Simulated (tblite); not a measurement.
C6H12BO2, charge +1, singlet, at a GFN2-xTB geometry (a state made from the parent by changing its charge); GFN1-xTB (tblite).

Here is a job for tblite.
```
$ tblite run mol.xyz --method gfn1 --charge 1 --spin 0 --grad --json tblite.json --no-restart

# file mol.xyz
21

C      1.49202579     1.21349012    -0.64470143
C      0.79342459    -0.05676484    -0.21146057
C      1.32126196    -1.26917907    -0.93992452
O      1.20805843    -0.24802578     1.26640390
B      0.08172798     0.01706875     1.77838249
O     -1.08704255     0.27329974     1.36687474
C     -0.80952369     0.05340257    -0.13885228
C     -1.54379516    -1.22430206    -0.48178847
C     -1.40301144     1.25210583    -0.83892589
H      2.56542186     1.08621440    -0.52444815
H      1.18631217     2.06958749    -0.04996221
H      1.28877669     1.41363096    -1.69324165
H      0.93776721    -2.19915933    -0.53375553
H      2.40548611    -1.28784483    -0.86298552
H      1.05365341    -1.20402808    -1.99174852
H     -2.60175074    -1.09380162    -0.26606015
H     -1.43738874    -1.44466833    -1.54052334
H     -1.18407259    -2.06911976     0.09869495
H     -0.98470160     2.18935716    -0.48752644
H     -1.23293681     1.16658505    -1.90941809
H     -2.47562624     1.27319618    -0.66324802
```

Problem. Write the output that tblite gives for this input, abridged.

Solution. 
```
xTB calculator
 | screened Coulomb repulsion
 | Coulomb electrostatics
 |  * isotropic Klopman-Ohno-Mataga-Nishimoto electrostatics
 |  * onsite third-order electrostatics
 | DFT-D3(BJ) dispersion correction

halogen bonding energy    0.0000000000000E+00 Eh
repulsion energy          3.5474714354244E-01 Eh
dispersion energy        -9.9496981460861E-03 Eh
number of electrons       5.0000000000000E+01 e
integral cutoff           2.1261634374110E+01 bohr

------------------------------------------------------------
  cycle        total energy    energy error   density error
------------------------------------------------------------
      1     -29.14835069452  -2.9493148E+01   6.3405420E-01
      2     -29.55251412752  -4.0416343E-01   3.3709066E-01
      3     -29.55149676337   1.0173642E-03   1.2260604E-01
      4     -29.55137446527   1.2229810E-04   2.3126083E-02
      5     -29.55470784235  -3.3333771E-03   6.8698586E-04
      6     -29.55470851379  -6.7143631E-07   2.1679677E-04
      7     -29.55470870222  -1.8843693E-07   5.6751085E-05
      8     -29.55470871127  -9.0479233E-09   4.7702444E-05
      9     -29.55470872307  -1.1799685E-08   3.5190134E-06
------------------------------------------------------------

electronic energy        -2.9899506168468E+01 Eh
total energy             -2.9554708723072E+01 Eh

Post processing:
 | Mayer-Wiberg bond orders

[Info] Tight-binding results written to 'tblite.txt'
[Info] JSON dump of results written to 'tblite.json'
```
